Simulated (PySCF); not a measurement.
Intended: C₂H₆S, charge +1, doublet, at a GFN2-xTB geometry (a state made from the parent by changing its charge; the spin is typed, not shown lowest), M06L/def2-SV(P) in PySCF.

Here is a job for PySCF.
```python
from pyscf import gto, scf, dft

mol = gto.M(
    atom='''
C 
S  1 1.780414
C  2 1.780414 1 102.063225
H  1 1.090554 2 110.555216 3 58.581139
H  9 1.087618 4 109.690077 2 -119.598209
H  1 1.090833 5 109.519098 4 118.550206
H  3 1.090833 2 110.425334 1 -61.068663
H  3 1.087617 7 109.519098 2 119.409717
H  3 1.090554 8 109.690077 7 -118.550205
''',
    basis='def2-sv(p)',
    charge=1,
    spin=1,
    verbose=3,
)

mf = dft.UKS(mol)
mf.xc = 'm06l'
mf.kernel()
mf.analyze()
```

It wrote (shortened):

```
Traceback (most recent call last):
  File "input.py", line 3, in <module>
  File "site-packages/pyscf/gto/mole.py", line 119, in M
  File "site-packages/pyscf/gto/mole.py", line 2558, in build
  File "site-packages/pyscf/gto/mole.py", line 392, in format_atom
  File "site-packages/pyscf/gto/mole.py", line 4069, in from_zmatrix
IndexError: list index out of range
```

**Question.** Why isn't this the intended calculation, and what should change?

**Answer.** Row 5 of the Z-matrix refers to an atom that comes later. The run stops with an error: `IndexError: list index out of range`. Mend: refer to earlier atoms only.
```diff
 H  1 1.090554 2 110.555216 3 58.581139
-H  9 1.087618 4 109.690077 2 -119.598209
+H  1 1.087618 4 109.690077 2 -119.598209
 H  1 1.090833 5 109.519098 4 118.550206
```
The mended run converges to -477.47742 Eh.
